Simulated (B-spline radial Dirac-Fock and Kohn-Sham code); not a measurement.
## Scattering functions of Fm³³⁺

System: fermium as Fm³³⁺ in the configuration 1s2 2s2 2p6 3s2 3p6 3d10 4s2 4p6 4d10 4f14 5s2 5p5.

Model: Dirac-Fock orbitals of the configuration average with a finite nucleus. Program: a radial atomic solver. f₀ is the Fourier transform of the spherical electron density, S the Waller-Hartree incoherent function, and s = sin θ/λ.

```
s (Å⁻¹)      f₀       S
      0  67.000   0.000
   0.08  66.709   0.249
    0.1  66.547   0.388
   0.12  66.349   0.555
   0.14  66.117   0.750
   0.17  65.706   1.092
   0.21  65.044   1.634
   0.25  64.259   2.262
   0.29  63.361   2.964
   0.35  61.823   4.126
   0.42  59.783   5.600
   0.51  56.866   7.597
    0.6  53.741   9.634
   0.72  49.453  12.327
   0.87  44.217  15.572
   1.04  38.782  18.996
   1.24  33.283  22.586
   1.48  27.943  26.312
   1.77  23.025  30.245
   2.12  18.838  34.496
   2.54  15.649  39.089
   3.04  13.339  43.783
   3.64  11.305  48.108
```

f₀ starts at the number of electrons, 67, and has fallen to half at s ≈ 1.23 Å⁻¹. The sum of ⟨r²⟩ over the electrons is 6.190 bohr².

Values without a named source are computed, but for edge energies of neutral atoms, which are taken from tables.
